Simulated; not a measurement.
Reactions of `C#C[Se]BF`.

Isolated molecules relaxed with PBE0-D4/def2-TZVP; ΔE leaves out vibrations. CCSD(T)/CBS adds triple-zeta CCSD(T) − MP2 to the extrapolated MP2 energy (def2 sets, frozen cores). This one scheme is used for every species. Functionals use def2-TZVPP. For Se outer-core shells are correlated without core-valence functions, which leaves a few kJ/mol of doubt a bond. Scalar relativity is left out up to krypton. Each species was taken in one conformer, which may not be the lowest.

```tsv
reaction	B2PLYP (kcal/mol)	PBE0-D4 (kcal/mol)	ωB97X-V (kcal/mol)	PBE-D4 (kcal/mol)	CCSD(T)/CBS(def2) (kcal/mol)
`C#C[Se]BF` + CH₄ → `C[Se]BF` + `C#C`	3.0	3.3	2.3	3.9	1.7
`C#C[Se]BF` + NH₃ → `C#CN` + `FB[SeH]`	3.1	1.3	1.8	1.9	4.8
`C#C[Se]BF` + `CC=O` → `O=CBF` + `C#C[Se]C`	26.5	28.3	26.5	28.4	26.4
`C#C[Se]BF` + `[CH3][Al]([CH3])[F]` → `C[Se]BF` + `C#[C][Al]([CH3])[F]`	-13.9	-12.5	-13.6	-11.5	-14.7
`C#C[Se]BF` + CH₃OH → `C#C[SeH]` + `COBF`	-21.0	-19.1	-20.7	-18.2	-19.5
`C#C[Se]BF` + `B[SiH2]O` → `B[SiH2]OBF` + `C#C[SeH]`	-20.7	-18.7	-20.5	-17.3	-19.5
`C#C[Se]BF` + `C[Se]C` → `C[Se]BF` + `C#C[Se]C`	-2.8	-2.9	-2.4	-3.1	-2.6
`C#C[Se]BF` + `N[SiH3]` → `FBN[SiH3]` + `C#C[SeH]`	-15.5	-14.5	-15.6	-13.5	-14.8
`C#C[Se]BF` + `CC` → `CC[Se]BF` + `C#C`	0.2	0.2	-0.7	0.6	-2.0
`C#C[Se]BF` + `CC(=O)O` → `CC(=O)OBF` + `C#C[SeH]`	-10.8	-8.6	-10.6	-7.2	-10.0
```

Largest T1 diagnostic: 0.015, for `O=CBF`.

Wall times of runs on species here (4 to 11 atoms): PBE-D4/def2-TZVPP single point (24 runs), 0.3 to 3.5 s each; PBE0-D4/def2-TZVP vibrational analysis (23 runs), 1.7 s to 2.8 min each. They ran on 2 to 4 threads of various AMD EPYC, Arm Neoverse and Intel Xeon processors (where recorded). Some hosts were shared with other jobs. The program was a development build.
